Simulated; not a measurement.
All-electron atom: the nobelium ion No72+ in [Ar] 3d10 4s2. Method: scalar-relativistic Kohn-Sham, PBE, spin-polarised, spherical densities, finite nucleus; Fermi nuclear charge, rms radius 5.9 fm (estimated from 0.836 A^(1/3) + 0.57 fm); computed with a radial shooting solver on a logarithmic mesh with Libxc functionals.

Radial electron density D(r) = 4 pi r^2 rho(r):

| r (bohr) | D(r) (e/bohr) |
|---|---|
| 0.001115 | 43.96 |
| 0.001257 | 50.16 |
| 0.001406 | 56.53 |
| 0.001585 | 63.97 |
| 0.001773 | 71.47 |
| 0.001999 | 80.06 |
| 0.002236 | 88.51 |
| 0.002521 | 97.89 |
| 0.002842 | 107.4 |
| 0.003179 | 116.3 |
| 0.003585 | 125.4 |
| 0.004009 | 133.3 |
| 0.004521 | 140.7 |
| 0.005056 | 146.3 |
| 0.005701 | 150.5 |
| 0.006428 | 152.6 |
| 0.00719 | 152.5 |
| 0.008106 | 150.3 |
| 0.009067 | 146.4 |
| 0.01022 | 141.2 |
| 0.01143 | 135.9 |
| 0.01289 | 131.3 |
| 0.01454 | 129.0 |
| 0.01626 | 130.1 |
| 0.01833 | 135.7 |
| 0.0205 | 145.2 |
| 0.02312 | 159.1 |
| 0.02586 | 173.6 |
| 0.02916 | 188.1 |
| 0.03287 | 198.1 |
| 0.03677 | 200.7 |
| 0.04146 | 195.1 |
| 0.04637 | 183.3 |
| 0.05228 | 167.2 |
| 0.05848 | 154.0 |
| 0.06593 | 146.8 |
| 0.07434 | 149.3 |
| 0.08315 | 158.7 |
| 0.09375 | 170.0 |
| 0.1049 | 174.4 |
| 0.1182 | 166.3 |
| 0.1322 | 145.8 |
| 0.1491 | 114.4 |
| 0.1681 | 81.37 |
| 0.188 | 55.49 |
| 0.212 | 35.83 |
| 0.2371 | 23.96 |
| 0.2674 | 15.46 |
| 0.2991 | 9.648 |
| 0.3372 | 5.076 |
| 0.3802 | 2.188 |
| 0.4252 | 0.8023 |
| 0.4794 | 0.2095 |
| 0.5363 | 0.04525 |
| 0.6046 | 0.006281 |
| 0.6763 | 0.0007048 |

D(r) has 3 maxima, at r = 0.00674, 0.0362, 0.104 bohr, and minima at 0.0149, 0.0681 bohr, inside which lie 1.84, 10.86 electrons.

Cost: the calculation behind this took 0.21 s on one thread (processor not recorded).
